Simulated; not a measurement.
Starting geometry of a relaxation: C2H9ClSi2 (intended: SMILES [SiH3]CC[SiH2]Cl), torsions set: Si1-C2-C3-Si4 = 60 deg, C2-C3-Si4-Cl5 = 0 deg, H6-Si1-C2-C3 = -60 deg.

```xyz
14

Si    -1.1572    -0.2089     1.3010
C      0.6536    -0.4452     0.8854
C      0.8400    -0.6457    -0.6169
Si     0.2111     0.8390    -1.5719
Cl    -0.5373     2.2751    -0.2437
H     -1.6713     0.9744     0.5956
H     -1.3060    -0.0198     2.7516
H     -1.9132    -1.3978     0.8808
H      1.2091     0.4549     1.2243
H      1.0270    -1.3329     1.4392
H      0.2808    -1.5437    -0.9563
H      1.9175    -0.7789    -0.8523
H     -0.8642     0.4109    -2.4786
H      1.3101     1.4188    -2.3581
```
Charge 0, spin multiplicity 1.

Calculation: B3LYP (VWN5)/def2-TZVP, restricted.

After 22 energy evaluations the energy has fallen by 30.2 kcal/mol and the intended bonds are there. The end point (C1): minimum. The set torsions now read 72, 56, -66°.

Final geometry:
```xyz
14

Si    -1.3360    -0.5685     1.3781
C      0.4847    -0.3016     0.9501
C      0.8780    -0.4296    -0.5371
Si     0.3388     0.9379    -1.7032
Cl     1.0413     2.7708    -1.0193
H     -2.2028     0.4837     0.7945
H     -1.5023    -0.5536     2.8520
H     -1.7908    -1.8837     0.8587
H      0.7887     0.6754     1.3383
H      1.0470    -1.0374     1.5355
H      0.4944    -1.3665    -0.9608
H      1.9682    -0.4924    -0.6284
H     -1.1307     1.0530    -1.8141
H      0.9215     0.7126    -3.0440
```

Another start of this set ends 1.43 kcal/mol lower at this level (same bonds; that end against this one: another conformation, Si–C–C–Si anti against gauche and C–C–Si–Cl torsions 180° against 56°; Cs). Bonds are judged by distance (1.2 times the sum of covalent radii, 1.32 for bridging hydrogen, 1.5 where pieces are held stiffly; atoms across a flat four-ring of two O, N, S or halogen bridges, and doubly bridged s-block atoms, are not joined).
